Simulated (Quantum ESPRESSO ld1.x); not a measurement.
Results of a calculation; reference values are marked as such.
Task: These are the eigenvalues of the occupied orbitals of an atom or ion with whole-number occupations (Ry). Code: ld1.x of Quantum ESPRESSO 7.5. Model: scalar-relativistic Kohn-Sham, exchange-only LDA, spin-polarised, spherical densities, point nucleus.

orbital  eigenvalue
1s up      -7868.39
1s down    -7868.39
2s up      -1453.36
2s down    -1453.36
2p up      -1220.49
2p down    -1220.49
3s up      -363.059
3s down    -363.059
3p up      -297.887
3p down    -297.887
3d up      -238.509
3d down    -238.509
4s up      -90.8197
4s down    -90.8191
4p up      -69.5111
4p down    -69.5104
4d up      -47.1256
4d down    -47.1249
4f up      -23.0240
4f down    -23.0233
5s up      -20.2322
5s down    -20.2308
5p up      -13.7838
5p down    -13.7819
5d up      -6.81061
5d down    -6.80790
6s up      -3.92350
6s down    -3.91690
6p up      -2.40241
6p down    -2.38514
7s up      -1.06818

Which element is it, and in what charge state? The configuration may be excited. Open shells, if any, are filled with parallel spins first.

Result: Z = 89, actinium, charge +2: Ac2+ in [Rn] 7s1. The list shows which subshells hold electrons but not how many an open one holds; the 1s level, -3934.2 hartree, gives Z - s = 88.7 by -(Z - s)^2/2, which with screening and relativity narrows Z to a few neighbours, and the depths of the outer levels then fix element, charge and occupations together.

Timing: the run behind this needed 0.97 s on one thread (processor not recorded).
